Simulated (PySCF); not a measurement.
Trend along the halogens: MSe cations

CCSD(T) with double-zeta basis sets in PySCF, for the lowest determinant that a PBE0 search found; no spin–orbit coupling. De refers to high-spin ground-configuration atoms (the charge goes to the atom of lower measured ionisation energy or higher electron affinity, which is not always the lowest computed limit).

| M | basis | reference, frozen orbitals | charged atom | state (unpaired electrons) | Re (Å) | ωe (cm⁻¹) | De (eV) |
| --- | --- | --- | --- | --- | --- | --- | --- |
| F | cc-pVDZ-PP/cc-pVDZ | UHF, 5 | Se+ | triplet (π ↑↑) | 1.712 | 764 | 2.32 |
| Cl | x2c-SVPall | UHF, 14 | Se+ | triplet (π ↑↑) | 2.077 | 482 | 2.24 |
| Br | x2c-SVPall | UHF, 18 | Se+ | triplet (π ↑↑) | 2.215 | 354 | 2.23 |
| I | cc-pVDZ-PP | UHF, 8 | Se+ | triplet (π ↑↑) | 2.413 | 294 | 2.26 |
| At | def2-SVP | UHF, 13 | At+ | triplet (π ↑↑) | 2.518 | 254 | n/a |

The shortest bond is that of SeF⁺ (1.712 Å), the longest that of AtSe⁺ (2.518 Å).

The rows differ in basis set, which adds steps of its own.

Down a group the atoms grow and get heavier, so bonds lengthen and wavenumbers fall; this series shows no clear exception.

Correlated steps freeze the inner cores (5 to 18 orbitals); shallow outer-core shells are correlated. Correlated levels converge slowly with the basis: in double zeta they bind strong bonds too weakly, by up to about 1 eV, and carry superposition errors of some tenths. Spin–orbit coupling is left out, which matters for elements this heavy, above all for dissociation energies. For an ion De counts to the pair picked by the measured ionisation energies or electron affinities, which need not be the lowest pair at this level. The CCSD T1 diagnostic is raised in AtSe⁺, a sign that a single reference may not be enough there. States were picked by a PBE0 search and need not be the measured ground states.
